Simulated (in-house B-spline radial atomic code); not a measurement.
Successive ionisation energies of astatine; each step leads to the configuration of the next row (after the last: [Kr] 4d10 4f8). Dirac energy differences include first-order Breit, QED and recoil terms. NIST's values go from ground level to ground level; the uncertainty of those that are theory runs from under 0.1 % in few-electron ions to several per cent in heavy many-electron ones. Computed with an all-electron radial atomic-structure program (B-spline basis): Dirac-Hartree-Fock, average of the configuration, finite nuclei.

| ion | configuration | ionisation energy (eV) | tabulated value (eV) | computed minus tabulated (eV) | highest orbital | largest mean radius (bohr) |
| --- | --- | --- | --- | --- | --- | --- |
| At19+ | [Kr] 4d10 4f14 5s2 5p4 | 505.2 | 510 | -4.8 | 5p3/2 | 0.82573 |
| At20+ | [Kr] 4d10 4f14 5s2 5p3 | 533.2 | 540 | -6.8 | 5p3/2 | 0.81824 |
| At21+ | [Kr] 4d10 4f14 5s2 5p2 | ? | ? | ? | ? | ? |
| At22+ | [Kr] 4d10 4f14 5s2 5p1 | 590.4 | 630 | -39.6 | 5p3/2 | 0.80392 |
| At23+ | [Kr] 4d10 4f14 5s2 | 695.0 | 720 | -25.0 | 5s1/2 | 0.72436 |
| At24+ | [Kr] 4d10 4f14 5s1 | 727.9 | 750 | -22.1 | 5s1/2 | 0.71866 |
| At25+ | [Kr] 4d10 4f14 | 842.8 | 790 | 52.8 | 4f7/2 | 0.4014 |
| At26+ | [Kr] 4d10 4f13 | ? | ? | ? | ? | ? |
| At27+ | [Kr] 4d10 4f12 | 950.7 | 920 | 30.7 | 4f7/2 | 0.39574 |
| At28+ | [Kr] 4d10 4f11 | ? | ? | ? | ? | ? |
| At29+ | [Kr] 4d10 4f10 | 1063.2 | 1050 | 13.2 | 4f7/2 | 0.3901 |
| At30+ | [Kr] 4d10 4f9 | 1121.1 | 1120 | 1.1 | 4f7/2 | 0.38729 |

Task: Fill in the row of At21+.

Result: ionisation energy (eV): 561.6; tabulated value (eV): 600; computed minus tabulated (eV): -38.4; highest orbital: 5p3/2; largest mean radius (bohr): 0.81098.

Task: Fill in the row of At26+.

Result: ionisation energy (eV): 896.2; tabulated value (eV): 860; computed minus tabulated (eV): 36.2; highest orbital: 4f7/2; largest mean radius (bohr): 0.39857.

Task: Fill in the row of At28+.

Result: ionisation energy (eV): 1006.4; tabulated value (eV): 990; computed minus tabulated (eV): 16.4; highest orbital: 4f7/2; largest mean radius (bohr): 0.39292.

Where a p, d or f electron is removed, the computed value is a mean over both j, so it misses the tabulated one by a part of the spin-orbit splitting; averaging over terms and missing correlation add to the gap, relatively most at low charge.

Cost: 13 timed runs behind this took 0.68 to 1.6 s of wall time each (median 1.1 s), on one thread (processor not recorded).
